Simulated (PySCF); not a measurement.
Spinor energies of Db⁸³⁺ (dubnium, charge +83)

Start: [Ar] 3d4; 3d3/2 filled at m_j = -3/2, -1/2, +1/2, +3/2. Calculated with PySCF 2.14 in an even-tempered Gaussian basis (14 s from 36 bohr⁻², ratio 2.8; 13 p from 46 bohr⁻², ratio 2.8; 8 d from 46 bohr⁻², ratio 2.8; 3 f from 150 bohr⁻², ratio 3): generalised Hartree-Fock with the X2C-1e Hamiltonian and a Gaussian nucleus; one run each with spin-orbit coupling (SO) switched off, then screened by Boettger's factors.

```
spinor shell  electrons  ε, spin-free (eV)  ε, screened SO (eV)  weight of nominal j (screened SO)  rms radius, screened SO (bohr)
       1s1/2          2          -169214.1            -169004.9                              1.000                          0.0122
       2s1/2          2           -39247.6             -39170.4                              1.000                          0.0497
       2p1/2          2           -32424.1             -38231.7                              1.000                          0.0410
       2p3/2          4           -32424.1             -30569.7                              1.000                          0.0521
       3s1/2          2           -14947.6             -14923.0                              1.000                           0.125
       3p1/2          2           -13017.2             -14559.8                              1.000                           0.117
       3d3/2          4           -11849.7             -12051.8                              1.000                           0.116
```

Q: Where does 3p3/2 lie, and what is the 3p spin-orbit splitting (screened SO)?

A: At -12501.0 eV, 2058.8 eV above 3p1/2.

| quantity | spin-free | screened SO |
| --- | --- | --- |
| E (hartree) | -30989.35162 | -31232.68914 |
| M_J | 0 | 0 |
| ⟨J²⟩ | 4.000 | 0.000 |
| ⟨L²⟩ | 6.000 | 2.714 |
| ⟨S²⟩ | 6.000 | 2.714 |

Breit and QED terms are absent; they matter most for the inner s and p1/2 levels.

Densities and radii are taken from the X2C orbitals without a picture-change correction, which distorts them close to the nucleus.

Without spin-orbit coupling the j labels of p, d and f shells carry no meaning; the spin-free column gives the mean over the occupied spinors of each nl shell, and its ⟨J²⟩ belongs to a mixture of degenerate components.

Of two timed runs behind this, the shorter needed 7.5 s of wall time and the longer 14 s, on one thread of Arm Neoverse N1. The hosts were shared with other jobs, which can slow a run. Work shared with other runs, such as the integrals, isn't counted.
